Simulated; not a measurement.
An input meant for ScMe3 (C3H9Sc) (charge 0, singlet; with a point charge).

```yaml
crystal:
  periodic: [true, true, true]
  atoms:
    - {symbol: Sc, position_ang: [-0.000691, 0.001986, -0.001066]}
    - {symbol: C, position_ang: [2.179664, -0.013637, -0.014123]}
    - {symbol: H, position_ang: [2.602274, -1.034556, -0.068508]}
    - {symbol: H, position_ang: [2.596031, 0.459660, 0.896495]}
    - {symbol: H, position_ang: [2.593556, 0.556319, -0.868313]}
    - {symbol: C, position_ang: [-1.081107, 1.896199, -0.006559]}
    - {symbol: H, position_ang: [-1.680597, 2.024647, 0.915842]}
    - {symbol: H, position_ang: [-1.799850, 1.960086, -0.846333]}
    - {symbol: H, position_ang: [-0.413554, 2.775037, -0.081562]}
    - {symbol: C, position_ang: [-1.099176, -1.881309, 0.014289]}
    - {symbol: H, position_ang: [-2.196086, -1.744521, -0.024876]}
    - {symbol: H, position_ang: [-0.879599, -2.471999, 0.925083]}
    - {symbol: H, position_ang: [-0.820864, -2.527921, -0.840378]}
basis:
  gaussian: {orbitals: def2-TZVP, final_grid: {core_spheres: 20, valence_spheres: 16, degree: 47}, point_charges: [{charge: 1.00, position_ang: [6.585, 0.187, 0.632]}]}
hamiltonian: {xc: {name: PBE0}, dispersion: d3bjatm}
output: {forces: true}
```

```sh
$ dft run in.yaml --threads 4 --pin off --events-out ev --progress --plain --max-ram 3916MiB
```

Q: Predict how the program answers.

A: The program refused the input. The species is marked periodic without a cell.
```
Error: YAML parse error: error: line 2 column 3: crystal: missing field `lattice` (a structure is typed as `lattice` and `atoms`, a molecule's as `atoms` in Å alone, or read from a run's directory, `checkpoint`)
 --> <input>:2:3
1 | crystal:
2 |   periodic: [true, true, true]
3 |   atoms:
4 |     - {symbol: Sc, position_ang: [-0.000691, 0.001986, -0.001066]}
```

The run behind this (13 atoms in its input) lasted 0.05 s of wall time on 4 threads of Intel Xeon at 2.5 GHz. The host was shared with other jobs. The program was a development build.
